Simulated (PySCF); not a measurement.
# A survey of 29Si NMR shifts

PySCF 2.14.0 with density-fitted response routines calculation with PBE0/pcSseg-1 with gauge-including orbitals and geometry: GFN2-xTB; in vacuum, non-relativistic, one conformer, fast rotation and ring inversion assumed for equivalent nuclei.

Shieldings were converted by a linear fit to measured shifts: 29Si (scatter 8.9 ppm rms, 25.8 ppm with the 6 outliers that the fit left out vs TMS, solution or neat liquid). Occasional misses reach two or three times the rms, and more in compound classes unlike the fitted ones.

**Question.** Give the 29Si shifts of `N#CCCOC1=C[SiH2]C=C1`, `N#CC[Si@@H](N[SiH3])C1(F)CC1`.

**Answer.** 
```json
{"compound": "N#CCCOC1=C[SiH2]C=C1", "environment": "silicon bonded to 2 C, 2 H, in a 5-membered ring", "δ (ppm)": "-41.9"}
{"compound": "[N:1]#[C:2][CH2:3][Si@@H:4]([NH:5][SiH3:6])[C:7]1([F:8])[CH2:9][CH2:10]1", "environment": "Si4: silicon bonded to 2 C, N, H", "δ (ppm)": "-19.4"}
{"compound": "[N:1]#[C:2][CH2:3][Si@@H:4]([NH:5][SiH3:6])[C:7]1([F:8])[CH2:9][CH2:10]1", "environment": "Si6: silicon bonded to N, 3 H", "δ (ppm)": "-52.2"}
```

**Question.** Match the shifts -22.9, -35.5, -68.9, -90.9 ppm to `O[SiH2]O/C=C/F`, `C/C(C=O)=C/C=C/[SiH2]C#N`, `CS[SiH2]n1cccc1`, `CO[C@@H]1CC(=O)[SiH2]C1=O`.

**Answer.** -22.9: CS[SiH2]n1cccc1 (silicon bonded to N, S, 2 H); -35.5: O[SiH2]O/C=C/F (silicon bonded to 2 O, 2 H); -68.9: C/C(C=O)=C/C=C/[SiH2]C#N (silicon bonded to 2 C, 2 H); -90.9: CO[C@@H]1CC(=O)[SiH2]C1=O (silicon bonded to 2 C, 2 H, in a 5-membered ring).

Timing: 6 timed runs behind this (PBE0/pcSseg-1 NMR shielding; inputs of 11 to 21 atoms) took 19 s to 2.6 min of wall time each (median 59 s), on one thread of various Arm Neoverse and Intel Xeon processors. The hosts were shared, so the times are rough.
